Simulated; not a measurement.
Consider the redistribution: `CC[Si]CC` + `SB(S)Cl` → `CC[Si]Cl` + `CCB(S)S`.

Program: an electronic-structure code. Geometries: PBE0-D4/def2-TZVP. ΔE: electronic, gas phase. CBS: MP2 limit from def2 TZ/QZ plus the TZ coupled-cluster correction, frozen cores. DFT in def2-TZVPP. Each species was taken in one conformer, which may not be the lowest.

```tsv
level	ΔE (kJ/mol)
BLYP-D4	-80.6
B97M-V	-82.7
r2SCAN0	-82.2
RPA@PBE/def2-TZVPP	-74.9
```

Q: What does CCSD(T)/CBS give? (Estimate.)

A: the program gave: -79.8 kJ/mol. The listed levels differ from it by -0.8, -2.9, -2.4, 4.9 kJ/mol.

Largest T1 diagnostic among the species: 0.013.

Leaving LDA and LC-ωPBE aside and taking each functional with its dispersion term where it has one, the values, not all of them listed here, spread over 9.5 kJ/mol, from BHLYP-D4 to revPBE-D4. At CCSD(T), def2-SVP lies +9.6 kJ/mol from the extrapolated value and def2-TZVPP +2.8 kJ/mol. In def2-TZVPP, CCSD(T) changes the Hartree–Fock value by +11.3 kJ/mol (the triples alone add +1.5 kJ/mol) and MP2 changes it by +11.5 kJ/mol.

CCSD(T)/CBS has its own doubt, a few kJ/mol and more with outer-core shells, so smaller differences from it don't rank the levels.

Wall times of runs on species here (6 to 15 atoms): LC-wPBE/def2-TZVPP single point (2 runs), 1.6 to 3.2 s each on 4 threads; PBE0-D4/def2-TZVP vibrational analysis (4 runs), 47 s to 4.3 min each on 2 to 4 threads. The processor was Arm Neoverse V1 (where recorded). Some hosts were shared, and the program was a development build.
